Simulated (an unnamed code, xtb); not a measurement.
Stretching the Ge1–H3 bond in GeH4Se (SMILES [GeH3][SeH]) (multiplicity 1 held, fragments rigid). Energies count from the point at 1.537 Å.
Geometry at that point (charge 0, multiplicity 1):
```xyz
6

Ge    -1.09101     0.39860     0.13876
Se     1.11270    -0.44681    -0.15691
H     -1.31022     1.64312    -0.73591
H     -2.01229    -0.74392    -0.30936
H     -1.33949     0.74448     1.61543
H      1.74281     0.79295     0.32474
```

R- and RO- levels are restricted; in cc, def2 and unpolarised 6-31G sets they are followed outwards from rest. Unrestricted levels (U-) break spin symmetry where that is lower. Levels need not reach the same state.

Frozen-core correlation. Filled d and f shells under p-block atoms count as core.

Programs: the unnamed code with Gaussian orbitals; xtb for the GFN methods. Each number belongs to the level named beside it. The GFN methods have no spin term and hold the electronic entropy of 300 K.

Problem. One of these levels gives 450.4 kJ/mol for the energy at R = 4.918 Å. Which one is it?
A. GFN2-xTB
B. R-SCS-MP2/cc-pVTZ
C. U-HF/cc-pVTZ
D. R-CCSD/cc-pVTZ

Solution. B, R-SCS-MP2/cc-pVTZ. The others give 369.9 (GFN2-xTB), 281.0 (U-HF/cc-pVTZ), 407.1 (R-CCSD/cc-pVTZ). With the bond stretched this far, R-CCSD and R-SCS-MP2 end too high, which is a failure of these methods on a closed-shell reference and not the bond's true energy.

Doubts at one or more of the structures used: a spin-contaminated determinant (U-HF/cc-pVTZ); a restricted determinant that unrestricted orbitals would lower (R-SCS-MP2/cc-pVTZ, R-CCSD/cc-pVTZ); other coupled-cluster roots lie near (R-CCSD/cc-pVTZ); T1 above 0.05 (R-CCSD/cc-pVTZ).
